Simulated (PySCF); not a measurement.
## Spin–spin couplings to the heavy atom in B(SeMe2)H3 (SMILES [H]B([H])([H])<-[Se](C)C)

Geometry:
| atom | x (Å) | y (Å) | z (Å) |
| --- | --- | --- | --- |
| B1 | 0.551 | 0.799 | -1.571 |
| Se2 | 0.465 | 0.686 | 0.517 |
| C3 | 0.962 | -1.180 | 0.799 |
| C4 | -1.455 | 0.466 | 0.790 |
| H5 | 0.488 | -1.783 | 0.028 |
| H6 | 0.652 | -1.502 | 1.791 |
| H7 | 2.043 | -1.250 | 0.705 |
| H8 | -1.836 | -0.214 | 0.031 |
| H9 | -1.646 | 0.082 | 1.790 |
| H10 | -1.918 | 1.443 | 0.671 |
| H11 | 1.711 | 0.721 | -1.809 |
| H12 | 0.082 | 1.861 | -1.816 |
| H13 | -0.099 | -0.130 | -1.925 |

Method: indirect couplings at PBE0/pcJ-1 (dyall-v2z on Se), gas phase, Gaussian nuclear model, structure from GFN2-xTB; PySCF 2.14 with density-fitted X2C routines. The geometry comes from tight binding, so the shape of the complex may be an artefact.

Non-relativistic values:
| coupling | atoms | J (Hz) |
| --- | --- | --- |
| 1J(77Se,11B) | Se2 – B1 | -35.4 |
| 1J(77Se,13C) | Se2 – C3/C4 | -60.8 |
| 2J(77Se,1H) | Se2 – H5/H6/H7/H8/H9/H10 | 11.6 |
| 2J(77Se,1H) | Se2 – H11/H12/H13 | 16.5 |

What do scalar relativity and two-component X2C with spin–orbit coupling give?

Results:


| coupling | atoms | scalar (Hz) | with spin–orbit (Hz) |
| --- | --- | --- | --- |
| 1J(77Se,11B) | Se2 – B1 | -42.9 | -41.6 |
| 1J(77Se,13C) | Se2 – C3/C4 | -76.7 | -73.4 |
| 2J(77Se,1H) | Se2 – H5/H6/H7/H8/H9/H10 | 14.6 | 14.3 |
| 2J(77Se,1H) | Se2 – H11/H12/H13 | 21.3 | 21.4 |

The largest listed coupling, 1J(77Se,13C), ends at 1.21 times its non-relativistic value: scalar relativity adds -15.9 Hz and spin–orbit coupling +3.2 Hz. Equivalent partners are averaged, as under fast rotation. In the static structure 2J(77Se,1H) spreads over -0.3, 8.3, 34.8, -0.3, 8.5, 34.5 Hz. In the static structure 2J(77Se,1H) spreads over 35.4, 36.9, -8.1 Hz.

Run times: 3 timed runs behind this (inputs of 13 atoms) needed 81 s to 2 min of wall time each, on one thread of Intel Xeon Platinum 8488C. The hosts were shared, so the times are rough.
